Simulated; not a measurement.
Cf XVIII, 81 electrons, occupied as [Hg] 5f1.

All-electron calculation, Dirac Kohn-Sham, BLYP, spin-unpolarised, spherical densities, point nucleus; open shells fill j = l - 1/2 first. Program: a radial shooting solver on a logarithmic mesh with Libxc functionals.

Energy parts (eV):
part                       energy
total                  -898666.33
kinetic                1148789.61
electron-nucleus      -2336074.09
Hartree                 302973.75
exchange-correlation    -14355.59

Orbitals (lengths in bohr, moments of r in powers of bohr):
orbital  occ.  eigenvalue (eV)  <1/r>      <r^2>
1s1/2       2        -135812.6  139.0  0.0002170
2s1/2       2        -26272.53  35.63   0.003165
2p1/2       2        -25382.88  35.45   0.002150
2p3/2       4        -20108.61  24.53   0.003310
3s1/2       2        -7022.437  12.84    0.02054
3p1/2       2        -6620.606  12.71    0.01835
3p3/2       4        -5384.714  9.810    0.02439
3d3/2       4        -4769.724  9.713    0.01815
3d5/2       6        -4529.091  9.172    0.01974
4s1/2       2        -2105.561  5.510    0.09384
4p1/2       2        -1921.743  5.389    0.09289
4p3/2       4        -1588.180  4.395     0.1188
4d3/2       4        -1302.409  4.223     0.1161
4d5/2       6        -1242.537  4.032     0.1240
4f5/2       6        -866.6617  3.793     0.1129
4f7/2       8        -850.1685  3.722     0.1165
5s1/2       2        -735.2791  2.524     0.3777
5p1/2       2        -659.6236  2.416     0.4011
5p3/2       4        -570.5570  2.054     0.5021
5d3/2       4        -458.3432  1.873     0.5797
5d5/2       6        -444.0366  1.806     0.6136
5f5/2       1        -312.5305  1.514     0.8196
5f7/2       0        -309.5030  1.493     0.8386
6s1/2       2        -341.1587  1.277      1.324

The highest occupied level is 5f5/2 at -312.53 eV. Summed over all electrons, <r^2> = 17.09 bohr^2, which gives a Langevin (diamagnetic) susceptibility term of -13.5 x 10^-6 cm^3/mol.

Run on one thread of a shared host, so times are rough (Arm Neoverse V2): 0.19 s of CPU time, 0.19 s wall, 15 iterations on 2476 mesh points.
